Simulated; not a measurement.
Values are calculated unless marked as measured or tabulated.
Species: the curium ion Cm2+. Configuration: [Rn] 5f8 (the NIST ground configuration). Level of theory: scalar-relativistic Kohn-Sham, PBE, spin-polarised, spherical densities, finite nucleus; open shells are filled with parallel spins first (spin-orbit coupling, left out, can overturn this in heavy ions); Fermi nuclear charge, rms radius 5.8153 fm (a radial shooting solver on a logarithmic mesh with Libxc functionals).

Local quantities along the radius. ELF = 1/(1 + alpha^2) is the electron localisation function; alpha = (tau - tau_W)/tau_unif compares the Pauli kinetic energy density with that of the uniform gas (summed over spins); 4 pi r^2 rho is in e/bohr; s = |grad rho|/(2 (3 pi^2)^(1/3) rho^(4/3)) is the reduced gradient; -r V(r) is the screened charge that the Kohn-Sham potential of spin up presents (atomic units). tau is taken from the large components.

r (bohr)     ELF    alpha  4 pi r^2 rho       s  -r V(r)
0.000524   1.000  0.01571         11.93   1.322    95.71
0.0007045  1.000  0.01743         17.69   1.123    95.57
0.0009471  1.000  0.01985         25.85  0.9663    95.39
0.001263   0.999  0.02323         36.74  0.8503    95.16
0.001698   0.999  0.02845         51.56  0.7633    94.85
0.002283   0.999  0.03671         70.19  0.7051    94.43
0.00307    0.997  0.05066         91.80  0.6730    93.88
0.004095   0.994  0.07520         113.3  0.6656    93.18
0.005505   0.985   0.1252         131.6  0.6817    92.25
0.007401   0.948   0.2350         140.4  0.7180    91.05
0.009951   0.807   0.4896         136.9  0.7527    89.51
0.01327    0.510   0.9802         126.5  0.7149    87.61
0.01784    0.336    1.406         124.1  0.5129    85.17
0.02399    0.465    1.074         145.4  0.3062    82.17
0.03225    0.701   0.6533         180.1  0.3046    78.52
0.04302    0.725   0.6165         189.5  0.4155    74.22
0.05784    0.468    1.065         162.4  0.4663    69.00
0.07776    0.379    1.281         154.8  0.2573    62.97
0.1046     0.657   0.7226         183.5  0.2363    56.29
0.1394     0.627   0.7710         162.9  0.4169    49.16
0.1875     0.312    1.484         117.1  0.3194    41.42
0.2521     0.613   0.7943         133.5  0.1752    33.76
0.3389     0.676   0.6929         112.6  0.4213    26.49
0.4556     0.317    1.466         56.75  0.5073    20.10
0.6077     0.539   0.9245         45.20  0.2761    14.94
0.817      0.593   0.8276         34.72  0.4505    10.46
1.098      0.425    1.162         19.81  0.5124    7.076
1.477      0.538   0.9266         11.93  0.5643    4.867
1.97       0.516   0.9676         5.619  0.9230    3.588
2.648      0.198    2.014         1.473   1.815    2.844
3.561      0.015    8.007        0.2018   4.133    2.542
4.787      0.000    54.12       0.01401   11.25    2.321

On this mesh the ELF has minima near r = 0.018, 0.067, 0.19, 0.46, 1.1 bohr, which separate the shells, and maxima near 0.037 (0.74), 0.12 (0.70), 0.29 (0.71), 0.71 (0.64), 1.7 (0.57).

Self-consistent cycle (total energy in hartree, residual of the potential): 1: -31180.37112, 2e+01; 2: -31197.45355, 1e+01; 3: -31199.31633, 1e+00; 4: -31198.65127, 1e+00; 5: -31198.82137, 4e-01; 6: -31198.86410, 8e-02; 7: -31198.86706, 4e-03; 8: -31198.86712, 6e-03; 9: -31198.86715, 5e-04; 10: -31198.86716, 3e-04; 11: -31198.86715, 2e-06; 12: -31198.86715, 8e-06; 13: -31198.86715, 2e-07; 14: -31198.86715, 2e-08.

Timing: the run behind this needed 0.37 s of wall time on one thread of Intel Xeon Platinum 8488C. The host was shared, so the time is rough.
